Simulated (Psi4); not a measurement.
AlF$_{4}$, charge -1, singlet, at a GFN2-xTB geometry (such geometries of metal compounds can be far from the true shape) (a gas-phase anion, which may not be bound at this level).

Psi4 was given this input:
```
memory 2 GB

molecule {
-1 1
  Al   -0.00000000    0.00000000   -0.00000000
  F     1.58679882   -0.29963334   -0.47610446
  F     0.00001338    0.79617763    1.48340395
  F    -0.75975736    0.96255905   -1.15353150
  F    -0.82705485   -1.45910335    0.14623202
}

set basis sto-3g

energy('m06-2x')
print_variables()
```

Question: What nuclear repulsion energy does M06-2X/STO-3G (Psi4) give?

Answer: 240.6473 Eh

Question: Predict the total energy from M06-2X/STO-3G.

Answer: -633.1357 Eh

A gas-phase anion may not be bound at this level; its values then depend on the basis.
